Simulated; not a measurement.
Lr5+, 98 electrons, occupied as [Rn] 5f12 (the NIST ground configuration). Calculated with a radial shooting solver on a logarithmic mesh with Libxc functionals: Dirac Kohn-Sham, PBE, spin-unpolarised, spherical densities, finite nucleus; open shells are shared between the two j in proportion to 2j + 1; Fermi nuclear charge, rms radius 5.95 fm (estimated from 0.836 A^(1/3) + 0.57 fm).

Normalised radial functions P(r) = r R(r) (large component), r in bohr:

r           5d5/2    6s1/2    6p1/2
0.001348   0.0001   0.1204   0.0300
0.001556   0.0001   0.1286   0.0339
0.001798   0.0001   0.1365   0.0383
0.002093   0.0002   0.1444   0.0437
0.002417   0.0003   0.1511   0.0496
0.002791   0.0005   0.1567   0.0563
0.003223   0.0008   0.1607   0.0640
0.003723   0.0011   0.1624   0.0728
0.004299   0.0017   0.1614   0.0828
0.005005   0.0025   0.1564   0.0949
0.00578    0.0038   0.1472   0.1076
0.006675   0.0056   0.1329   0.1217
0.007709   0.0082   0.1126   0.1371
0.008903   0.0119   0.0857   0.1533
0.01028    0.0173   0.0522   0.1699
0.01187    0.0249   0.0120   0.1861
0.01382    0.0362  -0.0364   0.2012
0.01597    0.0512  -0.0859   0.2120
0.01844    0.0716  -0.1357   0.2171
0.02129    0.0989  -0.1813   0.2137
0.02459    0.1346  -0.2167   0.1990
0.0284     0.1799  -0.2351   0.1700
0.03306    0.2390  -0.2283   0.1216
0.03818    0.3051  -0.1912   0.0582
0.0441     0.3785  -0.1218  -0.0200
0.05093    0.4535  -0.0234  -0.1070
0.05882    0.5209   0.0933  -0.1924
0.06793    0.5671   0.2089  -0.2610
0.07908    0.5744   0.3007  -0.2959
0.09132    0.5232   0.3293  -0.2759
0.1055     0.4011   0.2788  -0.1946
0.1218     0.2037   0.1445  -0.0561
0.1407    -0.0561  -0.0523   0.1172
0.1625    -0.3443  -0.2619   0.2841
0.1891    -0.6187  -0.4209   0.3962
0.2184    -0.7808  -0.4436   0.3924
0.2522    -0.7858  -0.3070   0.2598
0.2913    -0.6009  -0.0335   0.0189
0.3364    -0.2383   0.2947  -0.2653
0.3885     0.2398   0.5580  -0.4991
0.4487     0.7339   0.6437  -0.5914
0.5224     1.1534   0.4792  -0.4781
0.6033     1.3687   0.1121  -0.1836
0.6967     1.3794  -0.3531   0.2174
0.8047     1.2184  -0.7805   0.6180
0.9293     0.9565  -1.0599   0.9204
1.073      0.6712  -1.1433   1.0674
1.249      0.4086  -1.0390   1.0471
1.443      0.2261  -0.8240   0.8989
1.666      0.1100  -0.5736   0.6841
1.924      0.0464  -0.3495   0.4616
2.223      0.0167  -0.1851   0.2748
2.567      0.0050  -0.0841   0.1428
2.988      0.0011  -0.0303   0.0606
3.451      0.0002  -0.0094   0.0224
3.986      0.0000  -0.0023   0.0067
4.603      0.0000  -0.0004   0.0016

5d5/2: eigenvalue -214.49 eV, 2 radial nodes at r = 0.137, 0.362 bohr, <r> = 0.711 bohr, 90 % of the charge inside 1.03 bohr. 6s1/2: eigenvalue -130.08 eV, 5 radial nodes at r = 0.0124, 0.0525, 0.136, 0.296, 0.625 bohr, <r> = 1.15 bohr, 90 % of the charge inside 1.62 bohr. 6p1/2: eigenvalue -102.93 eV, 4 radial nodes at r = 0.0426, 0.128, 0.294, 0.646 bohr, <r> = 1.25 bohr, 90 % of the charge inside 1.78 bohr.

The run behind this took 0.23 s (wall time) on one thread (processor not recorded).
